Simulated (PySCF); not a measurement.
# From computed data to an observable: entropy of an ideal gas

C₂H₂BF₂N, SMILES C1B([C@H](F)N=1)F.

Geometry optimised at PBE-D3(BJ)/def2-SVP. The structure was generated by enumeration; whether it is a known compound was not checked.

PBE-D3(BJ)/def2-SVP (PySCF) gives the harmonic wavenumbers 154, 200, 368, 470, 578, 659, 797, 855, 919, 985, 1086, 1162, 1216, 1312, 1449, 1510, 3020, 3109 cm⁻¹ and the rotational temperatures 0.2479, 0.1833, 0.1131 K. The molar mass is 88.85 g/mol, the symmetry number 1, the spin multiplicity 1.

### Question
Work out the entropy at 298.15 K and 1 atm in the rigid-rotor, harmonic-oscillator model.

### Answer

Translation (Sackur–Tetrode at 1 atm): S = R[1.5 ln M + 2.5 ln T − 1.16487] = 164.7 J/(mol K).
Rotation: q = (√π/σ) T^1.5/√(θA θB θC) = 127000, S = R[ln q + 3/2] = 110.2 J/(mol K).
Vibration: with u = 1.4388 ν/T, each mode gives R[u/(e^u − 1) − ln(1 − e^−u)]:
| ν (cm⁻¹) | modes | u | S (J/(mol K)) |
|---|---|---|---|
| 154 | 1 | 0.74 | 10.97 |
| 200 | 1 | 0.97 | 8.92 |
| 368 | 1 | 1.78 | 4.55 |
| 470 | 1 | 2.27 | 3.09 |
| 578 | 1 | 2.79 | 2.05 |
| 659 | 1 | 3.18 | 1.50 |
| 797 | 1 | 3.85 | 0.88 |
| 855 | 1 | 4.13 | 0.70 |
| 919 | 1 | 4.43 | 0.54 |
| 985 | 1 | 4.75 | 0.42 |
| 1086 | 1 | 5.24 | 0.28 |
| 1162 | 1 | 5.61 | 0.20 |
| 1216 | 1 | 5.87 | 0.16 |
| 1312 | 1 | 6.33 | 0.11 |
| 1449 | 1 | 6.99 | 0.06 |
| 1510 | 1 | 7.29 | 0.05 |
The stiffer modes add less than 0.005 each. Sum 34.5 J/(mol K).
Spin: R ln 1 = 0.0 J/(mol K).
Total 309.4 J/(mol K); the program's own thermochemistry gives 309.4. Translation makes up 53 % and vibration 11 %. Anharmonicity, hindered rotation and orbital degeneracy are left out.
